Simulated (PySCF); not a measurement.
CH2Cl, charge +1, singlet, at a GFN2-xTB geometry (a state made from the parent by changing its charge); CAMB3LYP/pcseg-1 (PySCF).

PySCF was given this input:
```python
from pyscf import gto, scf, dft

mol = gto.M(
    atom='''
C    -1.02179729    0.00441857   -0.05802083
Cl    0.54796997   -0.00236959    0.03111544
H    -1.58802518    0.94412265   -0.09525762
H    -1.59668052   -0.93035099   -0.08557986
''',
    basis='pcseg-1',
    charge=1,
    verbose=4,
)

mf = dft.RKS(mol)
mf.xc = 'camb3lyp'
mf.grids.level = 2
mf.kernel()
```

It wrote (shortened):

```
PySCF version 2.14.0

[INPUT] verbose = 4
[INPUT] num. atoms = 4
[INPUT] num. electrons = 24
[INPUT] charge = 1
[INPUT] spin (= nelec alpha-beta = 2S) = 0
[INPUT] symmetry False subgroup None
[INPUT] Mole.unit = angstrom
[INPUT] Symbol           X                Y                Z      unit          X                Y                Z       unit  Magmom
[INPUT]  1 C     -1.021797290000   0.004418570000  -0.058020830000 AA   -1.930917032923   0.008349887162  -0.109643478220 Bohr   0.0
[INPUT]  2 Cl     0.547969970000  -0.002369590000   0.031115440000 AA    1.035513167786  -0.004477876128   0.058799659845 Bohr   0.0
[INPUT]  3 H     -1.588025180000   0.944122650000  -0.095257620000 AA   -3.000932669113   1.784133236499  -0.180010813078 Bohr   0.0
[INPUT]  4 H     -1.596680520000  -0.930350990000  -0.085579860000 AA   -3.017288891228  -1.758108570818  -0.161722497179 Bohr   0.0

nuclear repulsion = 48.0859612546249
number of shells = 10
number of NR pGTOs = 83
number of NR cGTOs = 42
basis = pcseg-1
ecp = {}

******** <class 'pyscf.dft.rks.RKS'> ********
method = RKS
initial guess = minao
damping factor = 0
level_shift factor = 0
DIIS = <class 'pyscf.scf.diis.CDIIS'>
diis_start_cycle = 1
diis_space = 8
diis_damp = 0
SCF conv_tol = 1e-09
SCF conv_tol_grad = None
SCF max_cycles = 50
direct_scf = True
direct_scf_tol = 1e-13
XC library pyscf.dft.libxc version 7.1.2
    S. Lehtola, C. Steigemann, M. J. T. Oliveira, and M. A. L. Marques,  SoftwareX 7, 1–5 (2018)
XC functionals = camb3lyp
    T. Yanai, D. P. Tew, and N. C. Handy,  Chem. Phys. Lett. 393, 51 (2004)
radial grids:
    Treutler-Ahlrichs [JCP 102, 346 (1995); DOI:10.1063/1.469408] (M4) radial grids

becke partition: Becke, JCP 88, 2547 (1988); DOI:10.1063/1.454033
pruning grids: <function nwchem_prune>
grids dens level: 2
symmetrized grids: False
atomic radii adjust function: <function treutler_atomic_radii_adjust>
small_rho_cutoff = 0
Set gradient conv threshold to 3.16228e-05
Initial guess from minao.
tot grids = 33704
init E= -499.62674948702
  HOMO = -0.351209870594208  LUMO = -0.145289619672419  gap/eV = 5.60338
cycle= 1 E= -499.009021928779  delta_E= 0.618  |g|= 0.458  |ddm|= 1.92
  HOMO = -0.696799051086767  LUMO = -0.468353444575503  gap/eV = 6.21632
cycle= 2 E= -498.992023036943  delta_E= 0.017  |g|= 0.58  |ddm|= 0.906
  HOMO = -0.693871320669524  LUMO = -0.385538743005009  gap/eV = 8.39016
cycle= 3 E= -499.075993269748  delta_E= -0.084  |g|= 0.0643  |ddm|= 0.518
  HOMO = -0.668911837732759  LUMO = -0.368567495060468  gap/eV = 8.17279
cycle= 4 E= -499.077146682564  delta_E= -0.00115  |g|= 0.0166  |ddm|= 0.121
  HOMO = -0.671175091997364  LUMO = -0.366805528468284  gap/eV = 8.28232
cycle= 5 E= -499.077225833784  delta_E= -7.92e-05  |g|= 0.000976  |ddm|= 0.0237
  HOMO = -0.671274286637136  LUMO = -0.366941458497264  gap/eV = 8.28132
cycle= 6 E= -499.077226313318  delta_E= -4.8e-07  |g|= 0.000274  |ddm|= 0.00291
  HOMO = -0.671282203131955  LUMO = -0.366921432802528  gap/eV = 8.28208
cycle= 7 E= -499.077226337919  delta_E= -2.46e-08  |g|= 6.81e-05  |ddm|= 0.000531
  HOMO = -0.67129048150863  LUMO = -0.366921044240005  gap/eV = 8.28231
cycle= 8 E= -499.077226339485  delta_E= -1.57e-09  |g|= 1.22e-05  |ddm|= 0.000118
  HOMO = -0.671291028672813  LUMO = -0.366919722863048  gap/eV = 8.28237
cycle= 9 E= -499.077226339556  delta_E= -7.04e-11  |g|= 2.86e-06  |ddm|= 2.43e-05
  HOMO = -0.671291512866537  LUMO = -0.366919363000863  gap/eV = 8.28239
Extra cycle  E= -499.07722633956  delta_E= -4.09e-12  |g|= 2.45e-06  |ddm|= 6.63e-06
converged SCF energy = -499.07722633956
```
